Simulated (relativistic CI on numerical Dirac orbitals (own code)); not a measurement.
# Sensitivity of the levels of Mt67+ to α and to the nuclear radius

These numbers are calculated, not measured: Dirac-Coulomb-Breit CI, separate exchange-only KLI orbitals for each configuration, derivatives by finite differences, unscaled Slater integrals, QED left out (own radial code, finite nucleus).

Configurations in the expansion (outside the closed core [Ar] 3d10): 4s2.4p6.4d6, 4s2.4p6.4d5.4f, 4s2.4p4.4d8, 4s.4p6.4d7, 4p6.4d8, 4s2.4p6.4d5.5s, 4s2.4p6.4d4.5s2, 4s.4p6.4d6.5s. Levels of other configurations are missing.

With x = (α/α₀)² − 1 an excitation energy changes as ω = ω₀ + qx; K = 2q/ω₀ is the relative enhancement. Terms are leading LS components, so labels can repeat. The field-shift factor is F = δν/δ⟨r²⟩ for the transition from the lowest level.

Lowest level 4s2.4p6.4d6 3F_4.

```
           Level  ω₀ (cm⁻¹)   q (cm⁻¹)  F (GHz/fm²)
4s2.4p6.4d6 3P_2      42809       5905        -5.72
4s2.4p6.4d6 3P_0     153551      17460         7.31
4s2.4p6.4d6 5D_3    1048806  1.148e+06          261
4s2.4p6.4d6 5D_4    1051909  1.141e+06          264
4s2.4p6.4d6 5D_1    1074517   1.15e+06          262
4s2.4p6.4d6 3G_5    1100680  1.138e+06          266
4s2.4p6.4d6 3H_6    1104344  1.134e+06          269
4s2.4p6.4d6 3F_2    1135593  1.146e+06          257
4s2.4p6.4d6 3D_3    1147192  1.145e+06          264
4s2.4p6.4d6 3P_0    1189148  1.144e+06          263
4s2.4p6.4d6 3P_1    1225363  1.154e+06          265
4s2.4p6.4d6 1G_4    1228432  1.147e+06          271
4s2.4p6.4d6 3F_3    1233464  1.146e+06          268
4s2.4p6.4d6 1D_2    1235423  1.155e+06          267
4s2.4p6.4d6 5D_2    2125181  2.295e+06          520
4s2.4p6.4d6 5D_0    2136658  2.292e+06          528
4s2.4p6.4d6 3H_4    2159807  2.286e+06          526
4s2.4p6.4d6 5D_3    2172189  2.288e+06          524
4s2.4p6.4d6 3H_5    2188344  2.284e+06          530
4s2.4p6.4d6 1I_6    2209865  2.278e+06          535
4s2.4p6.4d6 3F_3    2224625  2.291e+06          528
4s2.4p6.4d6 3D_1    2224776  2.289e+06          522
4s2.4p6.4d6 1G_4    2244586  2.283e+06          530
```

At this charge energies of transitions that change n are usually good to better than 1 %, and those within a shell (Δn = 0) to a few per cent.

Problem. Which transition from the lowest level has the largest |K|?

Solution. 4s2.4p6.4d6 5D_3 at 1048806 cm⁻¹, K = 2.19.
